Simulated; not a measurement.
Species: Ho4+. Configuration: [Kr] 4d10 4f9.25 5s1.75 5p6 (fractional occupations, a model configuration).

All-electron calculation, Dirac Kohn-Sham, LDA (Slater exchange, Perdew-Zunger correlation), spin-unpolarised, spherical densities, finite nucleus; open shells are shared between the two j in proportion to 2j + 1; Fermi nuclear charge, rms radius 5.2022 fm. Program: a radial shooting solver on a logarithmic mesh with Libxc functionals.

Energy parts (Ry):
total: -25230.9522
kinetic: 27750.2795
electron-nucleus: -62088.5129
Hartree: 9630.7548
exchange-correlation: -523.4737

Orbitals (lengths in bohr, moments of r in powers of bohr; r(max) is where P^2 peaks):
orbital,occ.,eigenvalue (Ry),r(max)
1s1/2,2,-4073.750,0.01312
2s1/2,2,-684.4465,0.07486
2p1/2,2,-651.9457,0.05625
2p3/2,4,-589.0433,0.06238
3s1/2,2,-155.9825,0.2117
3p1/2,2,-141.7111,0.1991
3p3/2,4,-128.5803,0.2119
3d3/2,4,-103.9855,0.1674
3d5/2,6,-101.1145,0.1710
4s1/2,2,-33.95352,0.4840
4p1/2,2,-28.27979,0.4864
4p3/2,4,-25.30185,0.5138
4d3/2,4,-15.92582,0.5169
4d5/2,6,-15.38188,0.5257
5s1/2,1.75,-7.13502,1.112
5p1/2,2,-5.49317,1.200
5p3/2,4,-5.04672,1.274
4f5/2,3.96429,-4.08557,0.5120
4f7/2,5.28571,-4.00400,0.5169

The highest occupied level is 4f7/2 at -54.477 eV. The density falls to 0.001 e/bohr^3 at r = 3.01 bohr. The electron density at the nucleus is 8.02e+05 e/bohr^3.

The calculation behind this took 0.26 s (wall time) on one thread (processor not recorded).
